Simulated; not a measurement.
Coupled-cluster diagnostics for (NaMe)2 ring (C₂H₆Na₂).

Geometry of the singlet (r2SCAN-D4/def2-SVP):

```xyz
10

Na   -0.980    0.902    0.140
C     0.000    0.318   -2.050
Na    1.002   -0.888   -0.138
C    -0.004   -0.325    2.049
H    -0.745   -0.284   -2.616
H    -0.212    1.362   -2.378
H     0.953    0.109   -2.589
H     0.964   -0.642    2.502
H    -0.264    0.554    2.683
H    -0.713   -1.108    2.397
```

Correlated methods freeze 4 core orbitals; core or outer-core shells of Na are correlated, in sets that lack core-valence functions.

Problem. Estimate the CCSD(T) correlation energy, the shares of MP2 and (T), T1 and the reference's ⟨S²⟩ for: charge 0, singlet, own geometry in def2-TZVPP; and the rough time on 4 threads of Intel Xeon on a shared host.

Solution. 
```
                          state       basis  correlation (eV)  MP2 share (%)  (T) share (%)     T1  ⟨S²⟩ (pure)  wall time
charge 0, singlet, own geometry  def2-TZVPP           -22.028           92.2            2.7  0.009  0.00 (0.00)      100 s
```
Customary marks for T1 are 0.02 (closed shells), 0.045 (open shells) and about 0.05 (3d metals). T1 stays under 0.02 throughout.
